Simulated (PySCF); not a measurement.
Rn (radon, neutral) across methods

[Rn], closed-shell 1S. All numbers are calculated (PySCF 2.14, a scalar-relativistic core potential, in aug-cc-pVQZ-PP with ECP60MDF).

```csv
method,E (hartree),mean ε 5d (eV),mean ε 6s (eV),mean ε 6p (eV),Σ⟨r²⟩ (bohr²),⟨S²⟩
M06-L,-288.8157,-47.332,-21.793,-7.541,70.20,0.000
LDA,-288.3689,-45.934,-22.016,-7.914,69.86,0.000
r2SCAN0,-288.7727,-49.755,-24.324,-9.170,69.37,0.000
UHF,-287.54350,-56.803,-29.135,-11.631,69.96,0.000
PBE,-288.7123,-45.978,-21.711,-7.741,69.89,0.000
PBEsol,-288.4611,-45.850,-21.788,-7.763,69.74,0.000
MN15,-288.1025,-48.249,-25.348,-9.487,69.71,0.000
PBE0,-288.7079,-48.927,-23.848,-8.944,69.54,0.000
r2SCAN,-288.8199,-47.136,-22.370,-8.075,69.47,0.000
```

Energies and moments cover only the electrons outside the core potential. Spin-orbit coupling, which splits the p, d and f shells strongly at this Z, is absent.
